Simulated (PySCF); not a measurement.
The scaffold BH2-X carries different groups X. Isolated molecules, 0 K electronic values unless said otherwise. One relaxed conformer stands for each flexible species; it need not be the lowest. Strings in code marks are SMILES.

Method: PBE-D3(BJ)/def2-TZVP // M06-2X/def2-TZVP (PySCF). All candidates: neutral, multiplicity 1. Delta-SCF ions had no search for a lower state. Excitations are Tamm–Dancoff values on a coarser integration grid. The basis has no diffuse functions, so Rydberg states are missing or too high.

| Property | Value |
|---|---|
| brightest of the four lowest singlets (TDA) | 4.30 eV |
| T1 excitation (TDA) | 2.36 eV |
| vertical ionisation energy (Delta-SCF) | 9.61 eV |

Q: Identify which member has these values.
A) `BC#CC`
B) `BN(C)C`
C) `[BH2][AlH2]`
D) `BC(=O)O`

A: C, `[BH2][AlH2]`. The others give `BN(C)C`: 6.69 eV, 4.79 eV, 9.48 eV; `BC#CC`: 5.33 eV, 3.14 eV, 9.51 eV; `BC(=O)O`: 4.32 eV, 3.26 eV, 10.54 eV
